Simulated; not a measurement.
Geometry optimisation, DFT PBE, scalar-relativistic, plane waves, PAW.

input.yaml

```yaml
crystal:
  lattice:
    - [15.24, 0.0, 0.0]
    - [0.0, 7.184205, 0.0]
    - [0.0, 0.0, 15.592102]
  atoms:
    - { symbol: Th, position: [0.0, 0.0, 0.064135] }
    - { symbol: Th, position: [0.3333333, 0.0, 0.064135] }
    - { symbol: Th, position: [0.6666667, 0.0, 0.064135] }
    - { symbol: Th, position: [0.0, 0.5, 0.064135] }
    - { symbol: Th, position: [0.3333333, 0.5, 0.064135] }
    - { symbol: Th, position: [0.6666667, 0.5, 0.064135] }
    - { symbol: Th, position: [0.1666667, 0.25, 0.1793248] }
    - { symbol: Th, position: [0.5, 0.25, 0.1793248] }
    - { symbol: Th, position: [0.8333333, 0.25, 0.1793248] }
    - { symbol: Th, position: [0.1666667, 0.75, 0.1793248] }
    - { symbol: Th, position: [0.5, 0.75, 0.1793248] }
    - { symbol: Th, position: [0.8333333, 0.75, 0.1793248] }
    - { symbol: Th, position: [0.0, 0.0, 0.2945146] }
    - { symbol: Th, position: [0.3333333, 0.0, 0.2945146] }
    - { symbol: Th, position: [0.6666667, 0.0, 0.2945146] }
    - { symbol: Th, position: [0.0, 0.5, 0.2945146] }
    - { symbol: Th, position: [0.3333333, 0.5, 0.2945146] }
    - { symbol: Th, position: [0.6666667, 0.5, 0.2945146] }
    - { symbol: Na, position: [0.0042507, 0.7428817, 0.5132151] }
basis:
  ecutwfc: 420.0
kpoints:
  mp_grid: { grid: [1, 2, 1] }
hamiltonian:
  xc: pbe
scf:
  occupations: { method: fermi_dirac, width: 0.05 }
  lower_state_search: "off"
relax:
  f_tol: 0.08
  max_steps: 25
  adjacent_minimum: "off"
  constraints: [{ sites: [0, 1, 2, 3, 4, 5] }]
```

Run as:

```bash
$ dft run input.yaml --threads 4 --pin off --max-ram 10240MiB --backend cpu --events-out ev --progress --plain --runs-dir out
```

Where does it end, and by what steps?

It converged. The threshold is loose, so the end isn't yet a minimum. The force dipped under the threshold on the way, but the program's further checks kept it going. Limits of this set-up: coarse k mesh, thin slab, slab without dipole correction, a typed lattice constant that wasn't relaxed here. After 19 steps the energy has fallen by 1.053 eV; Na19 moved furthest, 2.87 Å. Joined: Th10–Na19 (5.76 → 3.67 Å), Th14–Na19 (6.34 → 3.83 Å), Th17–Na19 (6.31 → 3.82 Å).

```tsv
step	energy less start (eV)	largest force component (eV/Å)	accepted
0	0.0000	0.597	yes
1	-0.4210	0.198	yes
2	-0.4467	0.194	yes
3	-0.4639	0.094	yes
4	-0.4783	0.057	yes
5	-0.4939	0.099	yes
6	-0.5177	0.137	yes
7	-0.5495	0.170	yes
8	-0.5893	0.199	yes
9	-0.6369	0.222	yes
10	-0.6915	0.239	yes
11	-0.7503	0.247	yes
12	-0.8166	0.245	yes
13	-0.8828	0.225	yes
14	-0.9491	0.202	yes
15	-1.0033	0.144	yes
16	-1.0335	0.125	yes
17	-1.0286	0.249	no
18	-1.0506	0.045	yes
19	-1.0531	0.074	yes
```

```xyz
19
Lattice="15.2400 0.0000 0.0000 0.0000 7.1842 0.0000 0.0000 0.0000 15.5921" Properties=species:S:1:pos:R:3
Th 0.000 0.000 1.000
Th 5.080 0.000 1.000
Th 10.160 0.000 1.000
Th 0.000 3.592 1.000
Th 5.080 3.592 1.000
Th 10.160 3.592 1.000
Th 2.521 1.785 2.663
Th 7.761 1.790 2.805
Th 12.619 1.789 2.638
Th 2.465 5.501 2.840
Th 7.693 5.475 2.573
Th 12.701 5.476 2.587
Th -0.227 0.109 4.436
Th 5.132 0.060 4.396
Th 10.424 0.003 4.431
Th -0.095 3.670 4.301
Th 5.137 3.724 4.314
Th 10.205 3.776 4.346
Na 2.512 5.423 6.509
```

Whether the end is a true minimum wasn't checked by a vibrational analysis.

Time of the run: 2.4 min on 4 threads of Intel(R) Xeon(R) Platinum 8488C (Sapphire Rapids), with other jobs on the host, peak memory 3.1 GiB.
